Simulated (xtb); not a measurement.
The aim was a calculation of water (H2O), singlet, at a GFN2-xTB geometry, atoms displaced at random by about 0.06 Å a coordinate with xtb 6.7.1 with GFN2-xTB.

Here is a job for xtb.
```
$ xtb mol.xyz --gfn 2 --chrg 0 --uhf 0 --opt --cycles 2 --json

# file mol.xyz
3

O     -0.08088192    -0.01116064     0.07411066
H      0.09337997     0.86460946    -0.49762285
H     -0.08676325    -0.93529400    -0.51316651
```

What the program printed (banner, timings and long lists left out):

```
         6                          0.3050495               8.3008
      -------------------------------------------------------------
                  HL-Gap            0.5679252 Eh           15.4540 eV
             Fermi-level           -0.1634243 Eh           -4.4470 eV

     #   Z          covCN         q      C6AA      α(0)
     1   8 O        1.614    -0.570    24.474     6.677
     2   1 H        0.807     0.285     0.768     1.377
     3   1 H        0.808     0.285     0.767     1.375

 Mol. C6AA /au·bohr⁶  :         44.560607
 Mol. C8AA /au·bohr⁸  :        796.787097
 Mol. α(0) /au        :          9.429136

Wiberg/Mayer (AO) data.
largest (>0.10) Wiberg bond orders for each atom

 ---------------------------------------------------------------------------
     #   Z sym  total        # sym  WBO       # sym  WBO       # sym  WBO
 ---------------------------------------------------------------------------
     1   8 O    1.837 --     2 H    0.919     3 H    0.919
     2   1 H    0.919 --     1 O    0.919
     3   1 H    0.919 --     1 O    0.919
 ---------------------------------------------------------------------------

Topologies differ in total number of bonds
Writing topology from bond orders to xtbtopo.mol

molecular dipole:
                 x           y           z       tot (Debye)
 q only:        0.088      -0.002      -0.587
   full:        0.127      -0.006      -0.852       2.191
molecular quadrupole (traceless):
                xx          xy          yy          xz          yz          zz
 q only:       -0.822       0.168       0.906       0.009       0.051      -0.084
  q+dip:       -1.036       0.212       1.148       0.036       0.069      -0.112
   full:       -1.293       0.260       1.368      -0.009       0.076      -0.075

optimized geometry written to: xtbopt.xyz

           -------------------------------------------------
          | TOTAL ENERGY               -5.069472528857 Eh   |
          | GRADIENT NORM               0.044595100892 Eh/α |
          | HOMO-LUMO GAP              15.454031118462 eV   |
           -------------------------------------------------
```

Diagnose this run.

--cycles 2 stops the optimiser early. The run doesn't converge: `*** FAILED TO CONVERGE GEOMETRY OPTIMIZATION IN 2 ITERATIONS ***`. Mend: leave the default.
```diff
-$ xtb mol.xyz --gfn 2 --chrg 0 --uhf 0 --opt --cycles 2 --json
+$ xtb mol.xyz --gfn 2 --chrg 0 --uhf 0 --opt --json
```
The mended run converges to -5.07054 Eh.
